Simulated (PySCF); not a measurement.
## Curvature of the energy in the electron number along the halogens, charge +1

Calculated with PySCF 2.14, in def2-TZVP, non-relativistic, def2-TZVP with the def2 core potential (28 electrons), ECP, def2-TZVP with the def2 core potential (60 electrons), ECP: one orbital is emptied in steps, and each cell gives the departure of E from the straight line at half an electron, in eV (from a cubic fit). The exact functional gives zero.

```tsv
species	orbital	LDA	PBE	r2SCAN	PBE0	BHandHLYP	LC-wPBE	wB97X	UHF
F⁺	2p beta	-2.29	-2.25	-1.99	-1.55	-0.91	-0.89	-0.89	0.51
Br⁺	4p beta	-1.26	-1.21	-1.11	-0.86	-0.56	-0.15	-0.32	0.20
I⁺	5p beta	-1.09	-1.05	-0.95	-0.74	-0.49	-0.07	-0.25	0.16
At⁺	6p beta	-1.04	-1.00	-0.89	-0.71	-0.48	-0.04	-0.24	0.15
```

Question: Estimate the missing row, Cl⁺.

Answer: The calculation gives LDA -1.41; PBE -1.36; r2SCAN -1.24; PBE0 -0.96; BHandHLYP -0.61; LC-wPBE -0.23; wB97X -0.35; UHF 0.25.

Question: How does the mean departure depend on the functional?

Answer: LDA -1.42 eV; PBE -1.37 eV; r2SCAN -1.24 eV; PBE0 -0.97 eV; BHandHLYP -0.61 eV; LC-wPBE -0.27 eV; wB97X -0.41 eV; UHF 0.26 eV. Semilocal functionals are convex (delocalisation error), Hartree-Fock is concave or straight, and exact exchange removes curvature roughly in proportion to its share, so among the functionals the range-separated hybrids usually come closest to zero.

No spin-orbit coupling is included.

Run times: 40 timed runs behind this took 0.13 to 14 s of wall time each (median 2.2 s), on one thread of Arm Neoverse V1 or Arm Neoverse V2. The hosts were shared, so the times are rough.
